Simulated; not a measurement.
Input:

Input:
```yaml
crystal:
  periodic: [false, false, false]
  atoms:
    - {symbol: Ga, position_ang: [-0.00000000, -0.00000000, -0.40510264]}
    - {symbol: F, position_ang: [0.00000000, 0.00000000, 1.39535353]}
basis:
  gaussian:
    orbitals: def2-TZVPD
hamiltonian:
  xc: {name: B2PLYP}
total_charge: 1
magnetization: {spin_polarized: true, initial_magnetization: 1}
correlation: {electrons: outside_noble_gas}
```

**Question.** What final total energy does it print?

**Answer.** -2023.95689 Eh (B2PLYP/def2-TZVPD). The basis has 94 functions.

This state (charge 1, doublet) is run at the relaxed geometry of the species with charge 0 and multiplicity 1.
